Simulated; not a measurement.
Consider the substitution at a C–C bond: `CBCCF` + `C=C(O)S` → `C=C(O)SCF` + `CBC`.

Gas-phase electronic energies from the program, PBE0-D4/def2-TZVP geometries. CCSD(T)/CBS is the MP2 limit (def2-TZVPP, def2-QZVPP) plus CCSD(T) − MP2 in def2-TZVPP, frozen cores. DFT in def2-TZVPP. B3LYP here is the variant with VWN-RPA as its local correlation; programs differ in this. One conformer a species, not always the lowest.

```csv
level,ΔE (kJ/mol)
ωB97M-V,-3.2
B3LYP,-3.2
```

Q: What does CCSD(T)/CBS give? (Estimate.)

A: the program gave: -1.2 kJ/mol. The listed levels differ from it by -2.0, -2.0 kJ/mol.

Largest T1 diagnostic among the species: 0.013.

In def2-TZVPP, CCSD(T) changes the Hartree–Fock value by −8.4 kJ/mol (the triples alone add −3.3 kJ/mol) and MP2 changes it by −11.6 kJ/mol. From PBE to PBE0 (25 % exact exchange), in def2-TZVPP and without D4, ΔE moves by +5.0 kJ/mol.

CCSD(T)/CBS has its own doubt, a few kJ/mol and more with outer-core shells, so smaller differences from it don't rank the levels.

Wall times of runs on species here: PBE0-D4/def2-TZVP vibrational analysis (2 runs), 88 s to 1.7 min each. They ran on 2 threads of Arm Neoverse V1 (where recorded). Some shared hosts; development build.
